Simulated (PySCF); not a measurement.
# Electron correlation in Lr²⁺ (lawrencium, charge +2)

Starting occupation: [Rn] 5f14 7s1, 7s1/2 with m_j = +1/2. Calculation: PySCF 2.14, in dyall-v2z with one added diffuse shell each of s, p, d, f type (27s24p18d13f, 280 functions); X2C-1e with screened-nucleus spin-orbit coupling, Gaussian nucleus. Frozen: [Xe] 4f14 5d10; 23 electrons correlated; the 244 highest virtual spinors left out.

MP2 pair energies summed by pair of shells (mhartree):

| pair | energy | share (%) |
| --- | --- | --- |
| 5f5/2-5f7/2 | -116.44 | 20.6 |
| 5f7/2-5f7/2 | -73.75 | 13.0 |
| 5f7/2-6p3/2 | -53.23 | 9.4 |
| 6p3/2-6p3/2 | -48.46 | 8.6 |
| 5f5/2-6p3/2 | -44.49 | 7.9 |
| 5f5/2-5f5/2 | -39.37 | 7.0 |
| 6p1/2-6p3/2 | -38.35 | 6.8 |
| 5f7/2-6p1/2 | -30.22 | 5.3 |
| 5f7/2-6s1/2 | -18.83 | 3.3 |
| 5f5/2-6p1/2 | -17.53 | 3.1 |
| 6p3/2-7s1/2 | -17.24 | 3.0 |
| 6p3/2-6s1/2 | -16.60 | 2.9 |
| 5f5/2-6s1/2 | -14.30 | 2.5 |
| 6p1/2-6p1/2 | -8.65 | 1.5 |
| 6p1/2-6s1/2 | -7.34 | 1.3 |
| 5f7/2-7s1/2 | -6.79 | 1.2 |
| 6p1/2-7s1/2 | -4.86 | 0.9 |
| 5f5/2-7s1/2 | -4.53 | 0.8 |
| 6s1/2-6s1/2 | -4.11 | 0.7 |
| 6s1/2-7s1/2 | -1.19 | 0.2 |

Total MP2 correlation energy: -566.28 mhartree.

The virtual space was cut to 108 spinors, which keep -561.74 of the -566.28 mhartree of MP2 correlation.

| level | correlation energy (mhartree) |
| --- | --- |
| CCSD | -511.55 |

Diagnostics: T1 = 0.0075, largest double amplitude 0.030.

Task: Is a single reference adequate?

Result: Yes: T1 lies below 0.03 and no double amplitude reaches 0.07.

This basis was not built for core-valence correlation, so the inner-shell part is incomplete.

Of two timed runs behind this, the shorter took 4.3 s of wall time and the longer 4.7 min, on 8 threads of Arm Neoverse V2. The hosts were shared, so the times are rough. Work shared with other runs, such as the integrals, isn't counted.
